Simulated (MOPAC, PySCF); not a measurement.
C3H4O, SMILES `C#COC`, neutral singlet in the gas phase. 

Cartesian coordinates (Å):
SMILES: C#COC
```xyz
8

C      2.0789     0.2069    -0.1791
C      1.0172    -0.2807     0.0934
O     -0.1149    -0.8322     0.3997
C     -1.2861    -0.0607     0.0528
H      3.0248     0.6247    -0.4136
H     -1.2677     0.8949     0.5775
H     -1.3152     0.1023    -1.0249
H     -2.1371    -0.6552     0.3722
```
Charge 0, spin multiplicity 1.

All levels are single points at this geometry (B3LYP-D3(BJ)/def2-TZVP); Pople sets use spherical d functions. Orbital energies aren't observables, and empty levels follow the basis.

```
level                            HOMO (eV)  LUMO (eV)  gap (eV)  dipole (D)  vertical IE, Delta-SCF (eV)
-------------------------------  ---------  ---------  --------  ----------  ---------------------------
B3LYP-D3(BJ)/def2-TZVP in PySCF      -6.80       0.84      7.64        2.02                            –
PBE-D3(BJ)/def2-TZVP in PySCF        -5.75       0.17      5.91        2.00                            –
B3LYP/6-311+G** in PySCF             -6.85       0.01      6.86        2.11                            –
B3LYP/6-31G* in PySCF                -6.36       1.84      8.20        2.02                         9.23
BP86/6-31G* in PySCF                 -5.40       0.80      6.20        2.02                            –
SVWN5/6-31G* in PySCF                -5.43       0.69      6.12        2.03                         9.31
PM3 in MOPAC                        -10.05       1.31     11.36        1.50                            –
PM6 in MOPAC                         -9.76       0.77     10.53        2.29                            –
PM7 in MOPAC                         -9.89       0.85     10.74        2.09                            –
```
